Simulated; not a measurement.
`C[O][Al]([CH3])[F]` → `CO[CH2][AlH][F]`  (isomerisation)

Program: an electronic-structure code. Geometries: PBE0-D4/def2-TZVP. ΔE: electronic, gas phase. CBS: MP2 limit from def2 TZ/QZ plus the TZ coupled-cluster correction, frozen cores. DFT in def2-TZVPP. B3LYP here is the variant with VWN-RPA as its local correlation; programs differ in this. One conformer a species, not always the lowest.

```tsv
level	ΔE (eV)	difference from CCSD(T)/CBS
PBE-D4	2.42	-0.18
r2SCAN-D4	2.59	-0.01
B3LYP-D4	2.55	-0.05
ωB97M-V	2.54	-0.06
B2PLYP	2.61	0.01
r2SCAN	2.59	-0.01
HF/def2-TZVPP	2.64	0.04
MP2/def2-TZVPP	2.67	0.07
SCS-MP2/def2-TZVPP	2.62	0.02
CCSD/def2-TZVPP	2.60	0.00
CCSD(T)/def2-TZVPP	2.58	-0.02
HF/def2-QZVPP	2.65	0.05
MP2/def2-QZVPP	2.69	0.09
HF/CBS(def2)	2.65	0.05
MP2/CBS(def2)	2.69	0.09
CCSD/CBS(def2)	2.62	0.02
CCSD(T)/CBS	2.60	0
```

Largest T1 diagnostic among the species: 0.012.

From PBE to PBE0 (25 % exact exchange), in def2-TZVPP and without D4, ΔE moves by +0.07 eV.

CCSD(T)/CBS has its own doubt, a few kJ/mol and more with outer-core shells, so smaller differences from it don't rank the levels.

Wall times of runs on species here (11 atoms): PBE-D4/def2-TZVPP single point (2 runs), 1.7 to 2.3 s each; CCSD(T)/def2-TZVPP single point (2 runs), 1.8 to 2.4 min each. They ran on 4 threads of Arm Neoverse V1 or Arm Neoverse V2. The hosts were shared, so the times are rough. The program was a development build.
